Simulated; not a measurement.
Start from `C[CH2][InH][NH2]` and change one atom or group to get `C[CH2][In]([NH2])[SH]`.

PBE0-D4/def2-TZVP geometries, multiplicity 1. Each molecule was computed in one conformer, which needn't be the lowest.

Elements past krypton have def2 core potentials.

```csv
property,`C[CH2][InH][NH2]`
HOMO–LUMO gap (PBE/def2-TZVPP) / eV,4.00
LUMO energy (PBE0/def2-TZVPP) / eV,-0.72
HOMO–LUMO gap (ωB97M-V/def2-TZVPP) / eV,9.71
LUMO energy (PBE/def2-TZVPP) / eV,-1.41
HOMO energy (PBE0/def2-TZVPP) / eV,-6.70
HOMO energy (PBE/def2-TZVPP) / eV,-5.42
```

Question: Give the same properties after the change, and the shifts. (Estimate.)

Answer: Computed: 
```
                               property  `C[CH2][In]([NH2])[SH]`  shift
    HOMO–LUMO gap (PBE/def2-TZVPP) / eV                     4.12   0.12
     LUMO energy (PBE0/def2-TZVPP) / eV                    -0.68   0.04
HOMO–LUMO gap (ωB97M-V/def2-TZVPP) / eV                     9.89   0.18
      LUMO energy (PBE/def2-TZVPP) / eV                    -1.46  -0.05
     HOMO energy (PBE0/def2-TZVPP) / eV                    -6.86  -0.16
      HOMO energy (PBE/def2-TZVPP) / eV                    -5.57  -0.15
```

Positive LUMOs are unbound, so they and the gaps depend on the basis.

Wall-clock times of runs on species here (12 to 13 atoms): PBE0-D4/def2-TZVPP single point (2 runs), 1.6 to 4.2 s each on 2 to 4 threads, plus one NVIDIA H100 GPU for one of the runs; PBE0-D4/def2-TZVP vibrational analysis, 89 s on 4 threads. They ran on AMD EPYC 7R13 or Intel Xeon Platinum 8581C. The hosts and some GPUs were shared, so the times are rough. The program was a development build.
